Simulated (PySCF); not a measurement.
Gas-phase reaction: 3 SnHCl + 2 HO₂ → SnHCl₃ + 2 SnH₂ + 4 O

Method: PySCF energies plus ideal-gas RRHO corrections (1 bar). † marks an energy on the PBE0/def2-TZVP geometry and frequencies; other levels use their own. MP2 and CCSD(T) freeze the core. Open shells (unrestricted): HO₂ (multiplicity 2), O (multiplicity 3, electronic degeneracy 9); the rest are closed-shell singlets. Spin-orbit splitting is ignored; it lowers the true energy and changes the entropy of O. Sn: scalar-relativistic def2 core potential, no spin-orbit coupling. SnHCl, SnHCl₃, SnH₂: computed as isolated molecules; such fragments, hydroxides, amides, oligomers or adducts are transient or little studied in the gas. MP2 isn't extrapolated to the basis-set limit; its ΔH°(298 K) is 901.2 kJ in def2-SVP and 1024.5 kJ in def2-TZVPP. CCSD(T) isn't extrapolated to the basis-set limit; its ΔH°(298 K) is 867.0 kJ in def2-SVP and 960.2 kJ in def2-TZVPP. The harmonic model lacks anharmonicity and excited electronic states, which grow with temperature; levels with a mode under 35 cm⁻¹ are left out. Soft modes under 120 cm⁻¹ make the harmonic entropy rough for SnHCl₃.

| level | ΔE electronic, kJ | ΔH°(298 K), kJ | ΔS°(298 K), J/K | ΔG°(1800 K), kJ |
|---|---|---|---|---|
| BLYP/def2-TZVP† | 1230 | 1196 | 173 | 824 |
| CCSD(T)/def2-SVP† | 901 | 867 | 173 | 495 |
| CCSD(T)/def2-TZVPP† | 995 | 960 | 173 | 588 |
| HF/def2-TZVP† | 299 | 264 | 173 | -108 |
| M06-2X/def2-TZVP† | 1079 | 1045 | 173 | 673 |
| MP2/def2-TZVPP† | 1059 | 1025 | 173 | 653 |
| PBE/def2-SVP | 1289 | 1258 | 173 | 887 |
| ωB97M-V/def2-TZVP† | 1089 | 1055 | 173 | 683 |
ΔH° is lowest at HF/def2-TZVP† and highest at PBE/def2-SVP. No reference value is set beside these.
